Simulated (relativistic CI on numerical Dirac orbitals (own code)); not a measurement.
**Electric-dipole transitions in Mc³⁸⁺**

These numbers are calculated, not measured: Dirac-Coulomb-Breit CI, orbitals from a KLI potential per configuration, model QED (radiative potential, 1s self-energy scaled to tabulated hydrogen-like ionisation energies up to Z = 110 and extrapolated), unscaled Slater integrals (own radial code, finite nucleus).

Configurations in the expansion (outside the closed core [Kr] 4d10): 4f14 5s2 5p6 5d9, 4f14 5s2 5p6 5d8 5f, 4f14 5s2 5p5 5d10, 4f14 5s2 5p6 5d8 6s, 4f14 5s2 5p6 5d8 5g, 4f14 5s2 5p5 5d9 5f, 4f14 5s 5p6 5d10, 4f14 5s2 5p6 5d7 5f 6s, 4f14 5s2 5p6 5d8 6p, 4f14 5s2 5p5 5d9 5g, 4f14 5s 5p6 5d9 5f, 4f14 5s2 5p6 5d7 6s 6p, 4f14 5s2 5p6 5d7 5f 5g, 4f14 5s2 5p6 5d8 6d, 4f14 5s2 5p5 5d9 6s, 4f14 5s 5p6 5d9 5g, 4f14 5s2 5p6 5d8 6f, 4f14 5s2 5p6 5d8 7s, 4f14 5s2 5p5 5d9 6p, 4f14 5s2 5p6 5d8 7p, 4f13 5s2 5p6 5d10, 4f14 5p6 5d10 5f, 4f14 5p6 5d10 6p, 4f14 5s2 5p6 5d7 6s2, 4f14 5s2 5p6 5d6 5f 6s2, 4f14 5s2 5p6 5d6 5g 6s2, 4f14 5s2 5p5 5d7 5f 6s2, 4f14 5p6 5d10 6s, 4f14 5p5 5d10 5f 6s, 4f14 5p6 5d10 5g, 4f14 5p5 5d10 5f 5g, 4f14 5p6 5d9 6s2, 4f14 5p6 5d8 5f 6s2, 4f14 5p5 5d10 6s2, 4f14 5p6 5d8 5g 6s2, 4f14 5p5 5d9 5f 6s2. Double excitations out of closed p, d and f shells are left out; levels of such configurations are missing from the list, as are those of other unlisted configurations, and high levels can miss mixing partners.

```csv
λ vac (nm),Lower,Upper,A (s⁻¹),E lower (eV),E upper (eV)
2.5244,4f14 5s2 5p6 5d9 2D_5/2 [1],4f14 5s2 5p5 5d9 6s 2F°_7/2 [243],2.86e+12,0.000,491.148
3.3154,4f14 5s2 5p6 5d9 2D_5/2 [1],4f14 5s2 5p6 5d8 6p 2F°_7/2 [113],3.39e+12,0.000,373.962
3.3162,4f14 5s2 5p6 5d9 2D_5/2 [1],4f14 5s2 5p6 5d8 6p 2P°_3/2 [112],3.34e+12,0.000,373.869
3.3333,4f14 5s2 5p6 5d9 2D_3/2 [2],4f14 5s2 5p6 5d8 6p 2D°_3/2 [115],5.11e+12,44.445,416.399
3.3362,4f14 5s2 5p6 5d9 2D_5/2 [1],4f14 5s2 5p6 5d8 6p 2D°_5/2 [110],2.71e+12,0.000,371.628
4.1568,4f14 5s2 5p6 5d9 2D_5/2 [1],4f14 5s2 5p6 5d8 5f 2P°_3/2 [77],1.19e+13,0.000,298.268
4.1703,4f14 5s2 5p6 5d9 2D_5/2 [1],4f14 5s2 5p6 5d8 5f 2F°_7/2 [76],1.17e+13,0.000,297.303
4.1803,4f14 5s2 5p6 5d9 2D_3/2 [2],4f14 5s2 5p6 5d8 5f 2F°_5/2 [102],1.22e+13,44.445,341.036
4.1939,4f14 5s2 5p6 5d9 2D_5/2 [1],4f14 5s2 5p6 5d8 5f 2D°_5/2 [75],1.07e+13,0.000,295.627
4.2637,4f14 5s2 5p6 5d9 2D_3/2 [2],4f14 5s2 5p6 5d8 5f 2D°_3/2 [101],9.60e+12,44.445,335.235
4.5560,4f14 5s2 5p6 5d9 2D_3/2 [2],4f14 5s2 5p6 5d8 5f 2P°_1/2 [91],4.59e+12,44.445,316.576
4.7638,4f14 5s2 5p6 5d8 5f 4D°_5/2 [3],4f14 5s2 5p5 5d9 5f 4D_3/2 [180],1.43e+12,211.391,471.654
4.9031,4f14 5s2 5p6 5d8 5f 4H°_11/2 [9],4f14 5s2 5p6 5d8 5g 2G_9/2 [175],9.82e+11,217.063,469.932
4.9326,4f14 5s2 5p6 5d8 5f 2I°_13/2 [6],4f14 5s2 5p6 5d8 5g 2H_11/2 [167],8.26e+11,215.314,466.672
4.9435,4f14 5s2 5p6 5d8 5f 4G°_9/2 [7],4f14 5s2 5p6 5d8 5g 2H_11/2 [167],8.21e+11,215.869,466.672
4.9655,4f14 5s2 5p6 5d8 5f 4H°_13/2 [18],4f14 5s2 5p5 5d9 5f 4G_11/2 [188],1.34e+12,226.504,476.197
4.9671,4f14 5s2 5p6 5d8 5f 4H°_11/2 [9],4f14 5s2 5p6 5d8 5g 2H_11/2 [167],9.55e+11,217.063,466.672
5.0044,4f14 5s2 5p6 5d8 5f 4I°_15/2 [15],4f14 5s2 5p5 5d9 5f 4H_13/2 [182],1.81e+12,224.777,472.527
5.0294,4f14 5s2 5p6 5d8 5f 2H°_9/2 [12],4f14 5s2 5p6 5d8 5g 2I_11/2 [168],1.24e+12,220.736,467.255
5.0350,4f14 5s2 5p6 5d8 5f 4H°_11/2 [9],4f14 5s2 5p6 5d8 5g 2I_13/2 [163],8.56e+11,217.063,463.307
5.0804,4f14 5s2 5p6 5d8 5f 2I°_13/2 [6],4f14 5s2 5p6 5d8 5g 2K_15/2 [156],1.36e+12,215.314,459.357
5.1076,4f14 5s2 5p6 5d8 5f 2F°_7/2 [27],4f14 5s2 5p5 5d9 5f 2G_9/2 [202],1.91e+12,239.578,482.323
5.1450,4f14 5s2 5p6 5d9 2D_3/2 [2],4f14 5s2 5p6 5d8 5f 4G°_5/2 [72],7.38e+11,44.445,285.424
5.1514,4f14 5s2 5p6 5d9 2D_5/2 [1],4f14 5s2 5p6 5d8 5f 2G°_7/2 [29],7.01e+11,0.000,240.680
5.1526,4f14 5s2 5p6 5d9 2D_5/2 [1],4f14 5s2 5p6 5d8 5f 2F°_5/2 [28],7.45e+11,0.000,240.625
5.1861,4f14 5s2 5p6 5d8 5f 2I°_13/2 [6],4f14 5s2 5p5 5d9 5f 2H_11/2 [147],1.26e+12,215.314,454.385
5.2163,4f14 5s2 5p6 5d8 5f 4H°_13/2 [18],4f14 5s2 5p6 5d8 5g 4I_15/2 [164],1.18e+12,226.504,464.189
5.2529,4f14 5s2 5p6 5d8 5f 4G°_11/2 [23],4f14 5s2 5p6 5d8 5g 4H_13/2 [174],1.15e+12,233.636,469.665
5.2799,4f14 5s2 5p6 5d8 5f 4I°_15/2 [15],4f14 5s2 5p6 5d8 5g 4K_17/2 [158],1.32e+12,224.777,459.600
5.3076,4f14 5s2 5p6 5d8 5f 4G°_9/2 [7],4f14 5s2 5p5 5d9 5f 4F_7/2 [139],8.27e+11,215.869,449.466
```

Terms are leading LS components. Brackets give the number of a level in order of energy, since labels repeat. The list gives strong lines, with weight on those to low levels, without lines whose two gauges differ by over a factor of 2.5, among the lowest 400 of 6698 levels, so that lines to higher ones, which can be the strongest, are missing. Levels whose partners in the same complex of configurations lie outside the list can be far off, and so can their lines. Rates are taken at the computed energies, electric ones in the length gauge.

At this charge energies of transitions that change n are usually good to better than 1 %, and those within a shell (Δn = 0) to a few per cent.

LS names give the leading component of a level, which can be under half, so a name can repeat, a term be missing and a line seem to break the LS rules.

Cost: the run behind this took 18 s of wall time on one thread of AMD EPYC 7R43 (Zen 3). The host was shared with other jobs, which can slow a run.
